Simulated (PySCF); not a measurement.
C5H9Cl. Atoms are numbered in the order given.

```xyz
15

C      1.4625     0.2699    -1.0348
C      0.4118    -0.5252    -0.3010
C     -0.0009     0.0362     1.0296
Cl    -0.8491     1.6128     0.8640
C     -0.6436    -1.2382    -1.0952
C      0.4283    -2.0288    -0.4047
H      1.7062    -0.1935    -2.0018
H      1.1039     1.2931    -1.2250
H      2.3923     0.3370    -0.4466
H     -0.6941    -0.6371     1.5516
H      0.8692     0.2167     1.6774
H     -1.6576    -1.2698    -0.6868
H     -0.6034    -1.1492    -2.1840
H      0.1527    -2.6161     0.4761
H      1.2167    -2.4814    -1.0124
```
Charge 0, spin multiplicity 1.

Coordinates come from a PBE0-D3(BJ)/def2-SVP optimisation. Other conformers were not sampled.

Vertical ionisation energy (IE) and electron affinity (EA) in eV. Rows of orbital energies are one-electron estimates. Where ΔSCF, EOM or ADC give a negative EA the extra electron is unbound and the value depends on the basis.

| level | IE | EA |
|---|---|---|
| −ε(HOMO), −ε(LUMO), B3LYP/def2-TZVP (PySCF) | 7.83 | -0.58 |
| −ε(HOMO), −ε(LUMO), PBE/def2-TZVP (PySCF) | … | … |

Task: Complete the blanks. (An estimate is asked for; the answer gives what the named calculation found.)

Result: 
- −ε(HOMO), −ε(LUMO), PBE/def2-TZVP (PySCF), IE: 6.77
- −ε(HOMO), −ε(LUMO), PBE/def2-TZVP (PySCF), EA: 0.17
